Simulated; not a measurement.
Results of a calculation; reference values are marked as such.
Tc+, 42 electrons, occupied as [Ar] 3d10 4s2 4p5 4d5 5s2 (not the ground configuration). Level of theory: Dirac Kohn-Sham, PBE, spin-unpolarised, spherical densities, point nucleus; open shells are shared between the two j in proportion to 2j + 1 (a radial shooting solver on a logarithmic mesh with Libxc functionals).

X-ray form factor f0, the Fourier transform of the density (f0(0) = 42):

| sin(theta)/lambda (1/angstrom) | f0 (electrons) |
|---|---|
| 0.05 | 41.167 |
| 0.1 | 39.036 |
| 0.15 | 36.350 |
| 0.2 | 33.660 |
| 0.25 | 31.187 |
| 0.3 | 28.971 |
| 0.4 | 25.246 |
| 0.5 | 22.341 |
| 0.6 | 20.053 |
| 0.8 | 16.471 |
| 1 | 13.457 |
| 1.25 | 10.357 |
| 1.5 | 8.176 |
| 2 | 5.961 |

Run time: the run behind this took 0.15 s on one thread of Intel Xeon Platinum 8488C. The host was shared with other jobs.
